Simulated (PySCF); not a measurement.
Al(F)2(OH)(HOMe) (CH₅AlF₂O₂), SMILES CO.[OH][Al]([F])[F] (of its parts, which are bonded in the computed structure), neutral, multiplicity 1. Atoms are numbered in the order given.

```xyz
11

Al     0.1785     0.5809    -0.1860
F      1.7768     1.0352     0.0057
F     -0.8373     1.0254     1.0749
O     -0.4728     0.4217    -1.7760
H     -0.3215     1.0186    -2.5152
C     -0.6818    -1.9755     1.0660
O      0.0368    -1.3401    -0.0136
H     -1.7363    -1.6679     1.0627
H     -0.2064    -1.6392     1.9933
H     -0.5842    -3.0646     0.9644
H     -0.3488    -1.5432    -0.8910
```
Charge 0, spin multiplicity 1.

Geometry: TPSSh-D3(BJ)/def2-SVP. The structure was generated by enumeration; whether it is a known compound was not checked. One conformer was computed; it need not be the lowest.

Two levels are set side by side: PBE/pcSseg-1 (PySCF) and B3LYP/pcSseg-1 (PySCF). GIAO shifts against CFCl3 (¹⁹F), H2O (¹⁷O), TMS (¹H), TMS (¹³C) at the same level; non-relativistic, no solvent, atoms listed together averaged. Differences are taken from unrounded values.

```json
[
 {"quantity": "δ(¹⁷O) of O4 (ppm)", "B3LYP": "4.1"},
 {"quantity": "δ(¹H) of H5 (ppm)", "B3LYP": "1.03"},
 {"quantity": "δ(¹³C) of C6 (ppm)", "B3LYP": "60.4"},
 {"quantity": "δ(¹⁷O) of O7 (ppm)", "B3LYP": "30.6"},
 {"quantity": "δ(¹H) of H11 (ppm)", "B3LYP": "3.58"}
]
```

What does PBE give, and how far is it from B3LYP? (The exact figures need the calculation; the answer reports its results.)


| quantity | PBE | PBE minus B3LYP |
|---|---|---|
| δ(¹⁷O) of O4 (ppm) | 8.6 | 4.6 |
| δ(¹H) of H5 (ppm) | 0.88 | -0.15 |
| δ(¹³C) of C6 (ppm) | 60.7 | 0.3 |
| δ(¹⁷O) of O7 (ppm) | 35.3 | 4.7 |
| δ(¹H) of H11 (ppm) | 3.33 | -0.26 |

Rough cost on one machine, each run with all the roots and properties that it gave: B3LYP against PBE within a factor of 2.
